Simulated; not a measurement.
`BOC#N`. Total charge 0; spin multiplicity 1.

```xyz
6

B    -0.989    0.004   -0.125
O     0.243   -0.544   -0.427
C     1.342   -0.107    0.084
N     2.355    0.241    0.509
H    -1.045    0.916    0.637
H    -1.906   -0.510   -0.678
```

(1) List the harmonic frequencies (cm⁻¹, unscaled) at PBE0-D4/def2-TZVP. (Estimate.)

(2) Is this a minimum?

(3) Give the ideal-gas thermochemistry at 298.15 K and 1 bar (rigid rotor, harmonic oscillator; point group Cs, symmetry number 1).

(4) And at 400, 500, 600, 800 and 1000 K?

Answers

(1) The calculation gave: 224, 312, 574, 586, 938, 1042, 1046, 1234, 1321, 2406, 2629, 2755.

(2) Yes, all 12 modes are real.

(3) Zero-point energy 90.1 kJ/mol; H(298) − E = 103.7 kJ/mol; entropy 273.5 J/(mol·K), of which translation 158.8, rotation 95.5, vibration 19.2; G(298) − E = 22.2 kJ/mol.

(4) 
| T (K) | H − E (kJ/mol) | S (J/mol/K) | G − E (kJ/mol) |
| --- | --- | --- | --- |
| 400 | 110.7 | 293.4 | -6.7 |
| 500 | 118.5 | 310.8 | -36.9 |
| 600 | 127.0 | 326.4 | -68.8 |
| 800 | 146.0 | 353.6 | -136.9 |
| 1000 | 166.8 | 376.8 | -210.0 |

Wall times of runs on this molecule (6 atoms): PBE0-D4/def2-TZVP relaxation, 15 s; PBE0-D4/def2-TZVP vibrational analysis, 47 s. They ran on 2 threads of Arm Neoverse V1. The hosts were shared with other jobs. The program was a development build.
